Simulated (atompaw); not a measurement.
## PBE PAW (atompaw) dataset for promethium (Pm), scalar-relativistic all-electron reference.

atompaw 4.2.0.5 was run on this input:

```
Pm 61
GGA-PBE scalarrelativistic loggrid 2001 logderivrange -6 5 276
6 6 5 4 0 0
6 0 0
6 1 0
5 2 0
4 3 5
0 0 0
c
c
c
c
v
v
c
c
c
v
v
c
c
v
v
3
2.55 2.20 2.50 1.30
n
n
y
-0.45
n
y
1.9
n
custom polynom2 7 10 vanderbiltortho besselshape
4 0.5 troulliermartins
2.45
2.55
2.35
2.55
0.75
2.55
1.85
1.85
PWSCFOUT
UPFDX 0.0125d0 UPFXMIN -7.d0 UPFZMESH 61.d0
END
```

Command:

```bash
atompaw < Pm.input > Pm.log
```

Resulting log (summary file):

```
[... start of the log left out ...]
         rc =    2.5640661720203699
        irc =         1491
   rc_shape =    2.2104109375775343
    rc_vloc =    2.5126949783284545
    rc_core =    1.3059965924932888
   Vloc: Norm-conserving Troullier-Martins with l= 4;e=   5.0000E-01
   Projector type: improved polynomial pseudization + Vanderbilt ortho.
   Bessel compensation charge shape zeroed at   2.2104E+00

 Number of basis functions     8
 No.   n  nodes  l      Energy         Cp coeff         Occ
  1    5    4    0   -0.4046039E+01  0.1272286E+01  0.2000000E+01
  2    6    5    0   -0.9987155E+00  0.3028657E+01  0.0000000E+00
  3    5    3    1   -0.2629321E+01  0.9540046E+00  0.6000000E+01
  4    6    4    1   -0.7142464E+00  0.1631498E+02  0.0000000E+00
  5    5    2    2   -0.9998879E+00 -0.2890841E-02  0.0000000E+00
  6  999    3    2   -0.4500000E+00 -0.1805263E+01  0.0000000E+00
  7    4    0    3   -0.1116497E+01  0.2183890E+02  0.5000000E+01
  8  999    1    3    0.1900000E+01 -0.1430649E+02  0.0000000E+00

 Eigenvalues of overlap operator (in the basis of projectors):
    1       -2.96527462E-01
    2        8.54151942E-01
    3        1.12313135E+00
    4        2.28324571E+00
    5        1.52079766E+03
    6        1.65204752E+03
    7        1.17317277E+04
    8        1.48989646E+04

The overlap operator has at least one negative eigenvalue!
It might be not positive definite...
Program is stopping.
This probably means that your projectors are too similar
or that your PAW basis is incomplete.
Advice: try to change your input parameters (f.i. : reference energies).
```

The run stopped because the overlap operator built from these waves and projectors is not positive definite.

The run took about 7.7 s on one core of a shared server CPU.
